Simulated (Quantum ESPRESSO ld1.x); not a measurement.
Values are calculated unless marked as measured or tabulated.
All-electron atom: the californium ion Cf4+ in [Rn] 5f7.75 7p0.25 (fractional occupations, a model configuration). Code: ld1.x of Quantum ESPRESSO 7.5. Model: Dirac Kohn-Sham, relativistic LDA (MacDonald-Vosko exchange, VWN5 correlation), spin-unpolarised, spherical densities, point nucleus; open shells fill j = l - 1/2 first.

Radial electron density D(r) = 4 pi r^2 rho(r):

```
   r/bohr * D(r) (the largest magnitude, 191, reaches the edge; | marks zero)
0.0006996 |     *
0.0009558 |        *
 0.001306 |            *
 0.001784 |                 *
 0.002437 |                        *
 0.003329 |                               *
 0.004585 |                                      *
 0.006264 |                                           *
 0.008557 |                                            *
  0.01169 |                                         *
  0.01597 |                                      *
  0.02182 |                                         *
  0.02981 |                                                  *
  0.04072 |                                                      *
  0.05563 |                                               *
    0.076 |                                             *
   0.1038 |                                                     *
   0.1419 |                                            *
   0.1953 |                                  *
   0.2669 |                                       *
   0.3646 |                          *
   0.4981 |              *
   0.6805 |            *
   0.9296 |       *
     1.27 |   *
    1.735 | *
     2.37 *
    3.238 *
    4.424 *
    6.044 *
```

D(r) has 4 maxima, at r = 0.00777, 0.0385, 0.108, 0.263 bohr, and minima at 0.0165, 0.0674, 0.189 bohr, inside which lie 2.10, 10.78, 30.20 electrons.

The run behind this needed 1 s of wall time on one thread of Intel Xeon at 2.6 GHz. The host was shared with other jobs, which can slow a run.
